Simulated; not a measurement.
All-electron atom: Es+ in [Rn] 5f11 7s1 (the NIST ground configuration).

Calculated with a radial shooting solver on a logarithmic mesh with Libxc functionals: Dirac Kohn-Sham, BLYP, spin-unpolarised, spherical densities, finite nucleus; open shells fill j = l - 1/2 first; Fermi nuclear charge, rms radius 5.85 fm (estimated from 0.836 A^(1/3) + 0.57 fm).

Energy parts (Ry):
| part | energy |
|---|---|
| total | -67941.7108 |
| kinetic | 86832.1407 |
| electron-nucleus | -178707.4584 |
| Hartree | 25036.1773 |
| exchange-correlation | -1102.5704 |

Orbitals (lengths in bohr, moments of r in powers of bohr; <r^-3> diverges for s and p1/2):
| orbital | occ. | eigenvalue (Ry) | <r^4> | <r^-3> |
|---|---|---|---|---|
| 1s1/2 | 2 | -10187.19 | 1.315e-07 | - |
| 2s1/2 | 2 | -1958.077 | 0.00001713 | - |
| 2p1/2 | 2 | -1895.913 | 9.520e-06 | - |
| 2p3/2 | 4 | -1487.978 | 0.00002059 | 46290 |
| 3s1/2 | 2 | -505.8522 | 0.0006080 | - |
| 3p1/2 | 2 | -476.7806 | 0.0005066 | - |
| 3p3/2 | 4 | -380.9962 | 0.0008866 | 11860 |
| 3d3/2 | 4 | -335.0385 | 0.0005500 | 2127 |
| 3d5/2 | 6 | -316.4888 | 0.0006420 | 1563 |
| 4s1/2 | 2 | -134.4374 | 0.01190 | - |
| 4p1/2 | 2 | -120.9027 | 0.01185 | - |
| 4p3/2 | 4 | -95.02082 | 0.01948 | 3260 |
| 4d3/2 | 4 | -73.57499 | 0.01957 | 557.6 |
| 4d5/2 | 6 | -68.95415 | 0.02232 | 397.4 |
| 4f5/2 | 6 | -40.69171 | 0.02107 | 102.5 |
| 4f7/2 | 8 | -39.41666 | 0.02242 | 94.95 |
| 5s1/2 | 2 | -31.04762 | 0.1960 | - |
| 5p1/2 | 2 | -25.47959 | 0.2269 | - |
| 5p3/2 | 4 | -18.83272 | 0.3786 | 831.9 |
| 5d3/2 | 4 | -10.66714 | 0.5913 | 121.5 |
| 5d5/2 | 6 | -9.68215 | 0.6880 | 84.83 |
| 6s1/2 | 2 | -4.70869 | 4.901 | - |
| 6p1/2 | 2 | -3.06669 | 8.095 | - |
| 6p3/2 | 4 | -2.05806 | 17.23 | 115.5 |
| 5f5/2 | 6 | -0.86572 | 6.341 | 11.15 |
| 5f7/2 | 5 | -0.73507 | 8.145 | 9.880 |
| 7s1/2 | 1 | -0.69931 | 298.3 | - |
| 6d3/2 | 0 | -0.49410 | 201.3 | 5.676 |
| 6d5/2 | 0 | -0.45104 | 264.7 | 3.546 |
| 7p1/2 | 0 | -0.44240 | 747.8 | - |
| 7p3/2 | 0 | -0.36137 | 1354 | 10.05 |

The highest occupied level is 7s1/2 at -9.515 eV. Summed over all electrons, <r^2> = 68.48 bohr^2, which gives a Langevin (diamagnetic) susceptibility term of -54.2 x 10^-6 cm^3/mol. The density falls to 0.001 e/bohr^3 at r = 4.40 bohr.

The run behind this took 0.24 s (wall time) on one thread (processor not recorded).
